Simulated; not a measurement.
Calculated with an electronic-structure code (gas phase, PBE0-D4/def2-TZVP geometries, no zero-point term in ΔE). CBS: MP2 limit from def2 TZ/QZ plus the TZ coupled-cluster correction, frozen cores. Functionals use def2-TZVPP. B3LYP here is the variant with VWN-RPA as its local correlation; programs differ in this. HSE06 is defined as in plane-wave codes. For Ge outer-core shells are correlated without core-valence functions, which leaves a few kJ/mol of doubt a bond. Scalar relativity is left out up to krypton.

Consider the formal exchange of groups at a C–Ge bond: `[CH3][GeH2][C]#N` + `C1=CS[SiH2]1` → `C[SiH]1C=CS1` + `N#[C][GeH3]`.

| level | ΔE (kcal/mol) | difference from CCSD(T)/CBS |
| --- | --- | --- |
| LDA (SPW92) | -4.6 | -1.7 |
| PBE-D4 | -3.9 | -1.0 |
| revPBE-D4 | -4.0 | -1.1 |
| BLYP-D4 | -3.7 | -0.8 |
| r2SCAN-D4 | -4.0 | -1.1 |
| B97M-V | -4.7 | -1.8 |
| PBE0-D4 | -3.8 | -0.9 |
| B3LYP-D4 | -3.7 | -0.8 |
| r2SCANh-D4 | -3.9 | -1.0 |
| r2SCAN0-D4 | -3.9 | -1.0 |
| HSE06-D4 | -3.8 | -0.9 |
| BHLYP-D4 | -3.5 | -0.6 |
| CAM-B3LYP-D4 | -3.8 | -0.9 |
| ωB97X-V | -3.4 | -0.5 |
| ωB97M-V | -3.7 | -0.8 |
| B2PLYP | -3.0 | -0.1 |
| PBE-QIDH | -3.2 | -0.3 |
| PBE | -3.5 | -0.6 |
| revPBE | -3.2 | -0.3 |
| BLYP | -3.0 | -0.1 |
| r2SCANh | -3.8 | -0.9 |
| r2SCAN0 | -3.7 | -0.8 |
| HSE06 | -3.5 | -0.6 |
| BHLYP | -3.1 | -0.2 |
| CAM-B3LYP | -3.4 | -0.5 |
| LC-ωPBE | -3.7 | -0.8 |
| RPA@PBE/def2-TZVPP | -2.0 | 0.9 |
| HF/def2-SVP | -2.8 | 0.1 |
| MP2/def2-SVP | -3.4 | -0.5 |
| CCSD/def2-SVP | -3.2 | -0.3 |
| CCSD(T)/def2-SVP | -3.3 | -0.4 |
| HF/def2-TZVPP | -2.4 | 0.5 |
| MP2/def2-TZVPP | -2.6 | 0.3 |
| SCS-MP2/def2-TZVPP | -2.3 | 0.6 |
| CCSD(T)/def2-TZVPP | -2.6 | 0.3 |
| HF/def2-QZVPP | -2.6 | 0.3 |
| SCS-MP2/def2-QZVPP | -2.6 | 0.3 |
| HF/CBS(def2) | -2.6 | 0.3 |
| MP2/CBS(def2) | -3.0 | -0.1 |
| CCSD/CBS(def2) | -2.8 | 0.1 |
| CCSD(T)/CBS | -2.9 | 0 |

Largest T1 diagnostic among the species: 0.013.

Leaving LDA and LC-ωPBE aside and taking each functional with its dispersion term where it has one, the values spread over 1.8 kcal/mol, from B97M-V to B2PLYP. LDA lies −1.1 kcal/mol from PBE without D4.

CCSD(T)/CBS has its own doubt, a few kJ/mol and more with outer-core shells, so smaller differences from it don't rank the levels.

Wall-clock times of runs on species here (6 to 11 atoms): revPBE-D4/def2-TZVPP single point (4 runs), 0.75 to 2.6 s each; CCSD(T)/def2-SVP single point (4 runs), 1.2 to 12 s each; B3LYP-D4/def2-TZVPP single point (4 runs), 1.3 to 8.1 s each; r2SCAN0-D4/def2-TZVPP single point (4 runs), 1.9 to 7.6 s each; wB97M-V/def2-TZVPP single point (4 runs), 4 to 18 s each; PBE0-D4/def2-TZVP vibrational analysis (4 runs), 28 s to 4.5 min each. They ran on 2 to 4 threads of Arm Neoverse V1 or Arm Neoverse V2 (where recorded). Some hosts were shared, and the program was a development build.
